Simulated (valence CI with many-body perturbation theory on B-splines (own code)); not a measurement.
# Which ion has this spectrum?

A relativistic CI+MBPT calculation for an atom or ion with 21 electrons gives these levels (eV):

```csv
J,Parity,E,g
3/2,even,0.00,0.75
5/2,even,304.39,1.05
3/2,even,313.20,1.13
9/2,even,316.14,1.00
7/2,even,318.61,1.01
1/2,even,321.12,1.74
5/2,even,359.09,1.18
7/2,even,620.50,1.13
9/2,even,627.01,1.11
3/2,even,636.76,1.07
11/2,even,639.24,1.07
1/2,even,640.97,1.55
5/2,even,641.39,1.32
7/2,even,654.54,1.06
```

The energies are calculated, and their last digits are not significant.

Question: Which is it?
A. Fm79+
B. Es78+
C. Md80+
D. No81+

Answer: C. Md80+, ground level (3d3/2^3) J=3/2.

The run behind this took 13 s on one thread of Intel Xeon at 2.3 GHz. The host was shared, so the time is rough.
